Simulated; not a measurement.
C5H5In (SMILES [In+].c1cc[cH-]c1), singlet, at a GFN2-xTB geometry (such geometries of metal compounds can be far from the true shape) (all electrons, no relativity). Base run: HF/STO-3G.

Input for the program:
Input:
```yaml
crystal:
  periodic: [false, false, false]
  atoms:
    - {symbol: In, position_ang: [0.67888364, 0.06652861, -0.69612071]}
    - {symbol: C, position_ang: [-0.46143151, -1.12339563, 1.33101063]}
    - {symbol: C, position_ang: [-1.46846475, -0.97907176, 0.36270627]}
    - {symbol: C, position_ang: [-1.74447993, 0.39106146, 0.22447001]}
    - {symbol: C, position_ang: [-0.90803345, 1.09352650, 1.10733967]}
    - {symbol: C, position_ang: [-0.11506591, 0.15754054, 1.79121939]}
    - {symbol: H, position_ang: [-0.10797184, -2.05865723, 1.74028790]}
    - {symbol: H, position_ang: [-2.02090592, -1.78450338, -0.09907782]}
    - {symbol: H, position_ang: [-2.54521715, 0.81816594, -0.36166782]}
    - {symbol: H, position_ang: [-0.95632523, 2.15255020, 1.31540836]}
    - {symbol: H, position_ang: [0.54997521, 0.37457570, 2.61448844]}
basis:
  gaussian:
    orbitals: STO-3G
hamiltonian:
  xc: hf
```

The base run was repeated with changes; each row names its change, and settings that it needs were set with it.

```tsv
change	ΔE vs base (kcal/mol)
base	0.000
forces = on	0.000
nuclear_model = gaussian	27.09
accuracy = high	-0.007
point_charge = charge:1.0 position_ang:-5.5266, 1.9241, 2.2019	-4.12
point_charge = charge:0.5 position_ang:-4.6519, 2.7161, 3.1902	-1.82
lower_state_search = light	0.000
lower_state_search = off	0.000
point_charge = charge:-1.0 position_ang:-2.9004, -4.7181, 2.3102	0.351
lower_state_search = full	0.000
```
